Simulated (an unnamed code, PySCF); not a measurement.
Energy difference R1 → P1 + P2, each structure at its B3LYP-D3(BJ)/def2-TZVP stationary point, reached from a drawn start (curvature not checked).
R1, ClH5OSi (SMILES O.[SiH3]Cl) (charge 0, multiplicity 1, Z-matrix in Å and degrees):
```
Si
H 1 1.4715
H 1 1.4718 2 113.15
H 1 1.4738 2 112.41 3 -128.64
Cl 1 2.0880 2 106.21 4 -115.29
O 3 2.7563 1 76.34 2 -62.63
H 6 0.9633 3 94.84 1 -131.21
H 6 0.9633 7 105.74 3 -151.79
```
P1, HCl (SMILES Cl) (charge 0, multiplicity 1):
```csv
atom,x (Å),y (Å),z (Å)
Cl,0.0000,0.0000,0.6410
H,0.0000,0.0000,-0.6410
```
P2: H4OSi (SMILES O[SiH3]), charge 0, multiplicity 1.

P less R. No zero-point or thermal terms. One arrangement of each flexible species, with no search for the lowest. No counterpoise correction.

The values were computed with the unnamed code with Gaussian orbitals; PySCF for M06-2X and the D3/D4 terms. All values are computed, each at the level named.

### Question
What is the computed reaction energy (B3LYP/def2-TZVPPD)?

### Answer
4.3 kcal/mol

### Question
What reaction energy does B3LYP-D3(BJ)/def2-TZVPPD give?

### Answer
6.4 kcal/mol

### Question
Estimate the reaction energy that M06-2X/def2-TZVPPD returns for this input.

### Answer
6.6 kcal/mol
